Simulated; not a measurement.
Q: Excited configurations of neutral uranium: one electron is placed in a higher orbital outside [Rn] 5f3 7s2. The ground configuration is [Rn] 5f3 6d1 7s2. Calculated with a radial shooting solver on a logarithmic mesh with Libxc functionals: scalar-relativistic Kohn-Sham, PBEsol, spin-polarised, spherical densities, finite nucleus; open shells are filled with parallel spins first (spin-orbit coupling, left out, can overturn this in heavy ions); Fermi nuclear charge, rms radius 5.8571 fm. Excitation = E - E(ground); binding = E(ion) - E, where the ion is the core of charge +1; n* = 1/sqrt(2 binding) in atomic units, and the quantum defect is n - n*.

| outer orbital | excitation (eV) | binding (eV) | n* | quantum defect | eigenvalue (eV) | <r> (bohr) |
|---|---|---|---|---|---|---|
| 6f | 4.796 | 0.966 | 3.753 | 2.247 | -0.458 | 16.24 |
| 7p | 1.789 | 3.972 | 1.851 | 5.149 | -2.182 | 5.405 |
| 7f | 5.080 | 0.682 | 4.468 | 2.532 | -0.390 | 27.46 |

Estimate the row for 7d.

A: excitation (eV) 4.200; binding (eV) 1.562; n* 2.951; quantum defect 4.049; eigenvalue (eV) -0.793; <r> (bohr) 10.93. The Delta-SCF ionisation energy is 5.762 eV (NIST Atomic Spectra Database: 6.194 eV, measured). Self-interaction in the functional shifts the binding energies and quantum defects, so they are the method's values and not measured ones. Open shells are spherical and high-spin; term and fine-structure splittings are not resolved. Spin-orbit splitting is averaged out at the scalar-relativistic level.

Run times: 6 timed runs behind this took 0.42 to 0.65 s of wall time each (median 0.46 s), on one thread (processor not recorded).
